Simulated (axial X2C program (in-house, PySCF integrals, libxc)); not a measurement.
**Photoelectron levels of DbN by EOM-IP-CCSD**

Calculated with an in-house all-electron X2C program for linear molecules (integrals from PySCF): two-component X2C with atomic mean-field Coulomb and Gaunt terms, Gaussian nuclei, basis Db dyall-cv3z, N dyall-av3z with contracted cores.

R = 1.596 Å (0.920 times 1.735 Å, the PBE0 minimum at charge 0 for the lowest determinant).

Vertical ionisation energies of DbN to the states of DbN⁺:

```
Ω of DbN⁺  vertical IE (eV)  above lowest (cm⁻¹)                  ionised spinor  one-hole weight
      1/2             9.010                    0  53% Db sσ, 16% N pσ, 12% Db dσ             0.98
      1/2             9.816                 6503    53% N pσ, 23% Db dσ, 8% N sσ             0.93
      3/2            10.948                15629             54% N pπ, 37% Db dπ             0.93
      1/2            11.280                18309             53% N pπ, 33% Db dπ             0.93
```

**Question.** What is the splitting of the first π pair in the table, and is it regular or inverted?

**Answer.** E(3/2) − E(1/2) = 15629 − 18309 = -2680 cm⁻¹ at EOM-IP-CCSD: inverted, Ω = 3/2 lower. Splittings at this level can be off by ten to twenty per cent.

This point took 31 s on 1 thread of Arm Neoverse N1 (shared host).

Reference electrons by ω block (each with its −ω partner): 1/2: 31, 3/2: 16, 5/2: 7, 7/2: 2. 18 electrons of DbN correlated (inner shells frozen), 84 natural virtual spinors (a truncated set); levels can be off by some tenths of an eV. Roots sought by Ω: (1/2: 4, 3/2: 3, 5/2: 1); rows need 60 % one-particle weight and stop where some Ω has no more roots. Missing are any skipped roots, higher Ω and states of a further excitation; these come out far too high here and may in truth be low or lowest. T1 of the reference 0.024 (Lee–Taylor). Number of frozen shells: Db 5 s, 4 p, 3 d, 2 f; N 1 s.
